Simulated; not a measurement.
System: C₆H₁₁, net charge 0, doublet state. It need not be the lowest isomer of its formula. 
Geometry from a B3LYP-D3(BJ)/def2-TZVP optimisation:
SMILES: C(/C)=C(\C[CH2])C
```xyz
17

C      2.4986    -0.1267     0.0227
C      1.0991    -0.6166    -0.1818
C     -0.0293     0.0941    -0.2120
C     -0.1151     1.5842    -0.0435
C     -1.3619    -0.5930    -0.4193
C     -2.2509    -0.5469     0.7749
H      2.9512    -0.6024     0.8979
H      3.1288    -0.3865    -0.8332
H      2.5574     0.9512     0.1631
H      1.0099    -1.6912    -0.3226
H     -0.5465     2.0433    -0.9388
H      0.8496     2.0508     0.1416
H     -0.7814     1.8367     0.7857
H     -1.8796    -0.1413    -1.2744
H     -1.1756    -1.6391    -0.7062
H     -1.8296    -0.6268     1.7683
H     -3.3273    -0.5660     0.6735
```
Charge 0, spin multiplicity 2.

Basis-set convergence of Hartree-Fock and CCSD correlation energies (hartree) with the program. Valence correlation only, unless marked. Open shells are spin-unrestricted. No spin-orbit coupling. No relativistic terms.

```json
[
 {"basis": "cc-pVDZ", "functions": "139", "E(HF)": "-233.56640", "E(corr, CCSD)": "-0.89402"},
 {"basis": "cc-pVTZ", "functions": "334", "E(HF)": "(withheld)", "E(corr, CCSD)": "(withheld)"}
]
```

Complete the blanks.


- cc-pVTZ, E(HF): -233.63005
- cc-pVTZ, E(corr, CCSD): -1.06024
